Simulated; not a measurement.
Gas-phase electronic energies from the program, PBE0-D4/def2-TZVP geometries. CCSD(T)/CBS adds triple-zeta CCSD(T) − MP2 to the extrapolated MP2 energy (def2 sets, frozen cores). Functionals use def2-TZVPP. Elements past krypton have def2 core potentials. For Ga, In, Se outer-core shells are correlated without core-valence functions, which leaves a few kJ/mol of doubt a bond. Scalar relativity is left out up to krypton. Each species was taken in one conformer, which may not be the lowest.

Consider the redistribution: `C[O][In]([CH3])[SH]` + `C[Se][GaH][F]` → `C[O][In]([F])[SH]` + `[CH3][GaH][Se]C`.

(1) Is it downhill or uphill in electronic energy at CCSD(T)/CBS, and by how much? (An estimate is asked.)

(2) What do these levels give: BLYP-D4, revPBE, BHLYP, CAM-B3LYP, HF/def2-SVP, CCSD/def2-TZVPP? (Best estimate.)

Largest T1 diagnostic among the species: 0.016.

Results:

(1) Computed: Uphill: ΔE = +33.1 kJ/mol.

(2) The program gave: BLYP-D4 34.9, revPBE 34.4, BHLYP 40.5, CAM-B3LYP 39.0, HF/def2-SVP 45.6, CCSD/def2-TZVPP 41.5 kJ/mol.

Leaving LDA and LC-ωPBE aside and taking each functional with its dispersion term where it has one, the values, not all of them listed here, spread over 8.3 kJ/mol, from revPBE-D4 to PBE-QIDH. LDA lies +7.3 kJ/mol from PBE without D4. From BLYP to BHLYP (50 % exact exchange), in def2-TZVPP and without D4, ΔE moves by +3.7 kJ/mol. At CCSD(T), def2-SVP lies +10.7 kJ/mol from the extrapolated value and def2-TZVPP +8.3 kJ/mol.

Wall times of runs on species here (8 to 12 atoms): revPBE-D4/def2-TZVPP single point (4 runs), 1.7 to 3.4 s each on 2 to 4 threads, plus one NVIDIA H100 GPU for one of the runs; CCSD(T)/def2-TZVPP single point (4 runs), 7.5 s to 5.4 min each on 2 to 4 threads, plus one NVIDIA H100 GPU for one of the runs. They ran on various AMD EPYC, Arm Neoverse and Intel Xeon processors (where recorded). Some hosts and some GPUs were shared with other jobs. The program was a development build.
